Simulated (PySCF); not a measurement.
TiCpF3, C₅H₅F₃Ti (singlet state).
Structure used (PBE0-D3(BJ)/def2-SVP), in Å, numbered top down from 1:
```
atom  x, y, z in Å
Ti1   -0.0299    0.0994   -1.2770
C2    -1.1885   -0.0628    0.7734
C3    -0.3562    1.0793    0.8556
C4     0.9876    0.6456    0.7915
C5     0.9868   -0.7688    0.6837
C6    -0.3558   -1.2056    0.6761
H7    -2.2778   -0.0611    0.7450
H8    -0.6969    2.1130    0.8879
H9     1.8705    1.2833    0.7760
H10    1.8684   -1.3977    0.5654
H11   -0.6959   -2.2320    0.5458
F12    1.5441   -0.0171   -2.0298
F13   -0.6877    1.6064   -1.8750
F14   -0.9882   -1.1260   -2.0755
```

NICS is the negative of the GIAO shielding at a point without a nucleus: at the ring centre (0) and 1 Å above and below it (1); zz is the component along the ring normal. Level: GIAO B3LYP/pcSseg-1 (pcSseg-2 on Ti) (PySCF, non-relativistic, gas phase) on the PBE0-D3(BJ)/def2-SVP geometry, one conformer.

Ring bond lengths (Å): C2–C3 1.416, C3–C4 1.414, C4–C5 1.419, C5–C6 1.412, C6–C2 1.417.

Question: Give the NICS values of each ring in ppm.

Answer: 
```csv
ring,type,NICS(0),"NICS(1), two faces","NICS(1)zz, two faces",rms pucker (Å),"centre to ring atoms, mean (Å)"
C2–C3–C4–C5–C6,5-membered carbocycle,-18.0,-11.2 / -28.4,-27.6 / -10.0,0.00,1.20
```

Question: What do they say, and how far can they be read as aromaticity?

Answer: 
- C2–C3–C4–C5–C6: mean NICS(1)zz -18.8 ppm, shielded. C2, C3, C4, C5, C6 have four or more neighbours; no verdict on aromaticity is drawn. The two faces differ by 17.6 ppm, so no symmetry operation interchanges them.

Question: At the first NICS(1) probe listed for ring C2–C3–C4–C5–C6, 1 Å off the ring, how large is the induced field along the normal in 1 T applied along it?

Answer: NICSzz × B0 = -27.6 ppm × 1 T = -28 μT, against the applied field.

Question: List the ring angles.

Answer: 
- C2–C3–C4–C5–C6: C2 108.0°, C3 108.0°, C4 108.0°, C5 108.0°, C6 108.0°; sum 540.0° against 540° for a flat convex ring.

Question: How do the values depend on the level or the medium?

Answer: 
```tsv
level	NICS(0), C2–C3–C4–C5–C6	mean NICS(1)zz, C2–C3–C4–C5–C6
B3LYP/pcSseg-1 (pcSseg-2 on Ti), gas	-18.0	-18.8
PBE/pcSseg-1 (pcSseg-2 on Ti), gas	-16.8	-15.9
PBE0/pcSseg-1 (pcSseg-2 on Ti), gas	-18.2	-20.0
```

The geometry is the same throughout.

Wall time of the runs with 14 atoms in the input: B3LYP/pcSseg-1 Ti:pcSseg-2 NMR shielding, 39 s; PBE0/pcSseg-1 Ti:pcSseg-2 NMR shielding, 53 s; PBE/pcSseg-1 Ti:pcSseg-2 NMR shielding, 61 s. They ran on one thread of Arm Neoverse V1. Each time covers all that its run computed. The hosts were shared, so the times are rough.
